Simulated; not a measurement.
Stepwise reaction of `C#[C][Zr]([OH])([OH])[F]` with hydrogen chloride, as a gas-phase model of exchange steps in deposition or etching. ΔE in kJ/mol; ΔG adds harmonic PBE0-D4 terms to CCSD(T)/CBS, at 1 bar.

Computed with an electronic-structure code on PBE0-D4/def2-TZVP structures; ΔE is electronic, products minus reactants. CCSD(T)/CBS is the MP2 limit (def2-TZVPP, def2-QZVPP) plus CCSD(T) − MP2 in def2-TZVPP, frozen cores. This one scheme is used for every species. Functionals use def2-TZVPP. B3LYP here is the variant with VWN-RPA as its local correlation; programs differ in this. def2 core potentials past Kr. For Zr outer-core shells are correlated without core-valence functions, which leaves a few kJ/mol of doubt a bond. One conformer a species, not always the lowest.

```tsv
step	reaction	PBE-D4	B3LYP-D4	ωB97M-V	CCSD(T)/CBS	ΔG(500 K)
1	`C#[C][Zr]([OH])([OH])[F]` + HCl → `C#[C][Zr]([OH])([F])[Cl]` + H₂O	-32.1	-29.6	-27.8	-31.9	-22.0
2	`C#[C][Zr]([OH])([F])[Cl]` + HCl → `C#[C][Zr]([F])([Cl])[Cl]` + H₂O	-24.1	-20.9	-17.7	-23.4	-13.6
```

(1) By hand: ΔE of the 2 steps together at CCSD(T)/CBS.

Results:

(1) (-31.9) + (-23.4) = -55.3 kJ/mol, or -27.6 kJ/mol a step.

In ΔE each step is higher than the one before. All are downhill at CCSD(T)/CBS. ΔG lies between -22.0 and -13.6 kJ/mol a step. PBE-D4 differs from CCSD(T)/CBS by -0.7 to -0.2 kJ/mol a step. Isolated molecules leave out the surface, adducts and barriers. Largest T1 diagnostic: 0.017.

Wall times of runs on species here (2 to 9 atoms): CCSD(T)/def2-QZVPP single point (2 runs), 0.95 to 1.4 s each on 2 threads; B3LYP-D4/def2-TZVPP single point (5 runs), 0.25 to 7 s each on 2 to 4 threads; MP2/def2-QZVPP single point (3 runs), 18 to 21 s each on 4 threads; CCSD(T)/def2-TZVPP single point (5 runs), 0.25 s to 6.7 min each on 2 to 4 threads. The processor was Arm Neoverse V1 (where recorded). Some hosts were shared, and the program was a development build.
